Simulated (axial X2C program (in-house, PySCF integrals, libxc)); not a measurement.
**Outer orbitals of FlCl at 2.695 Å, TPSS**

All values were computed with an in-house all-electron X2C program for linear molecules (integrals from PySCF). Spin-free means the one-electron spin-free X2C Hamiltonian; two-component (2c) means X2C with spin–orbit coupling and atomic mean-field two-electron Coulomb and Gaunt terms, so the difference of the two also holds small scalar two-electron terms. Basis: Fl dyall-cv3z [14s16p11d8f1g], Cl dyall-av3z [9s8p3d2f] (cores contracted in-house); Gaussian nuclei, density fitting, unrestricted open shells. Masses: Fl 289 u (mass number), Cl 34.969 u.

The distance is close to the 2c PBE0 minimum; the highest filled and lowest empty levels are listed.

Spin-free orbitals, state M_S = 1/2, Λ = 1 (beyond evenly filled blocks: π+α) (Löwdin shares):

```
symmetry  occupied  ε (eV)             atomic character
     δ-α       yes  -17.83                    100% Fl d
     δ+α       yes  -17.83                    100% Fl d
     π+α       yes  -17.75                    100% Fl d
     π-α       yes  -17.75                    100% Fl d
     δ-β       yes  -17.65                    100% Fl d
     δ+β       yes  -17.65                    100% Fl d
     π-β       yes  -17.65                    100% Fl d
     π+β       yes  -17.65                    100% Fl d
      σα       yes  -17.57  84% Fl d, 10% Cl s, 5% Fl s
      σβ       yes  -17.44           85% Fl d, 12% Cl s
      σα       yes  -16.01   78% Fl s, 8% Cl s, 7% Cl p
      σβ       yes  -15.59   82% Fl s, 7% Cl p, 6% Cl s
      σα       yes   -7.28  77% Cl p, 18% Fl p, 2% Fl s
      σβ       yes   -7.25  79% Cl p, 16% Fl p, 2% Fl s
     π+α       yes   -6.70            93% Cl p, 6% Fl p
     π-α       yes   -6.70            93% Cl p, 6% Fl p
     π-β       yes   -6.64            94% Cl p, 4% Fl p
     π+β       yes   -6.64            94% Cl p, 4% Fl p
     π+α       yes   -3.85   89% Fl p, 6% Cl p, 3% Cl d
     π-α        no   -3.85   89% Fl p, 6% Cl p, 3% Cl d
     π-β        no   -3.08   90% Fl p, 5% Cl p, 3% Cl d
     π+β        no   -3.08   90% Fl p, 5% Cl p, 3% Cl d
      σα        no   -2.16  70% Fl p, 13% Cl p, 5% Fl d
```

A filled and an empty partner (Λ and −Λ, same spin) share one energy because the functional has no current term.

Spinors with spin–orbit coupling (state Ω = 1/2):

```csv
ω,occupied,ε (eV),atomic character,λ mixture
3/2,yes,-18.88,100% Fl d,"81% δ, 19% π"
-3/2,yes,-18.77,100% Fl d,"80% δ, 20% π"
1/2,yes,-18.58,"74% Fl d, 24% Cl s","50% σ, 50% π"
-1/2,yes,-18.53,"64% Fl d, 32% Cl s","57% σ, 43% π"
-1/2,yes,-14.94,"74% Fl s, 15% Fl d, 6% Cl p","93% σ, 7% π"
-5/2,yes,-14.76,100% Fl d,100% δ
-3/2,yes,-14.63,99% Fl d,"80% π, 20% δ"
3/2,yes,-14.61,99% Fl d,"81% π, 19% δ"
1/2,yes,-14.59,"94% Fl d, 2% Cl s","62% σ, 38% π"
5/2,yes,-14.56,100% Fl d,100% δ
1/2,yes,-14.56,"82% Fl s, 8% Cl p, 3% Cl s","99% σ, 1% π"
-1/2,yes,-14.54,"82% Fl d, 9% Fl s, 3% Cl s","67% σ, 33% π"
1/2,yes,-7.69,"62% Cl p, 33% Fl p, 2% Fl s","82% σ, 18% π"
-1/2,yes,-7.36,"58% Cl p, 37% Fl p","76% σ, 24% π"
1/2,yes,-6.78,"91% Cl p, 6% Fl p","91% π, 9% σ"
-1/2,yes,-6.71,"94% Cl p, 3% Fl p","87% π, 13% σ"
-3/2,yes,-6.62,"96% Cl p, 2% Fl p",100% π
3/2,yes,-6.61,96% Cl p,100% π
1/2,yes,-5.24,"64% Fl p, 29% Cl p, 3% Cl d","72% π, 28% σ"
-1/2,no,-4.81,"64% Fl p, 29% Cl p, 3% Cl d","67% π, 33% σ"
-3/2,no,-2.12,"90% Fl p, 4% Cl p, 3% Cl d",100% π
3/2,no,-1.71,"90% Fl p, 4% Cl p, 4% Cl d",100% π
-1/2,no,-1.19,"79% Fl p, 8% Cl p, 4% Fl s","80% σ, 20% π"
```

Question: How does the gap between the highest filled and lowest empty level change from the spin-free to the 2c table?

Answer: From 0.00 to 0.43 eV at TPSS, a change of 0.43 eV.

Mulliken charges and populations of the two-component result (they depend on the basis, above all on diffuse functions):

Fl 0.51 e (s 13.97 p 31.51 d 40.00 f 28.01), Cl -0.51 e (s 6.01 p 11.47 d 0.02). ⟨Lz⟩ = 0.70 ħ and ⟨Sz⟩ = -0.20 ħ (-0.29 and 0.09 on the two atoms), which add up to Ω.

The state is a single determinant with fixed occupations, the lowest that a limited PBE0 search found. Density functionals use the spin component along the axis (collinear). Without a current term, density functionals place determinants with orbital angular momentum somewhat too high.

Run times: 3 timed runs behind this (inputs of 2 atoms) took 9.4 to 63 s of wall time each, on one thread of Intel Xeon at 2.3 GHz. The hosts were shared with other jobs.
